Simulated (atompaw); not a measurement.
## Pa (Z = 91): PAW (atompaw) pseudisation with PBE, scalar-relativistic reference atom.

```
Element                 : Pa
Generator               : atompaw 4.2.0.5
Type                    : PAW
Functional              : PBE
Relativity              : scalar-relativistic
Frozen core             : [Xe] 4f14 5d10
Valence charge          : 13
Reference configuration : 5f2 6s2 6p6 6d1 7s0.5 7p0 (charge +1.5)
Partial waves           : 6s (bound); 7s (bound); 6p (bound); 7p (bound, empty); 6d (bound); 6d channel at 1.55 Ry; 5f (bound); 5f channel at 0.85 Ry
Local potential         : ultrasoft scheme with l = 4 at 0 Ry, radius 2.90 bohr
Core correction         : smooth core density matched at 2.40 bohr
Augmentation charge     : gaussian compensation charge, radius 2.40 bohr; PAW radius 3.00 bohr; waves and projectors: bloechl
```

Question: Estimate the cutoffs (Ry, on a coarse ladder) from which the occupation-weighted sum of valence levels, in a spherical-Bessel basis at the reference potential, stays within 10 and 1 mRy of its value at 400 Ry.

Answer: 25 Ry and 30 Ry.

Question: What does a ghost test show?

Answer: No extra level below or beside the all-electron valence levels (s, p, d, f tested).

Question: Is the overlap operator S = 1 + Σ q|β⟩⟨β| positive definite (Bessel basis up to 400 Ry)?

Answer: Yes: its lowest eigenvalue is 0.38 (s channel).

Question: Which valence shell sets the plane-wave cutoff?

Answer: 5f: its level needs 30 Ry to come within 1 mRy, against 15 Ry for 6s.

Time and hardware: the atompaw run behind this needed 11 s (wall time) on one thread (processor not recorded).
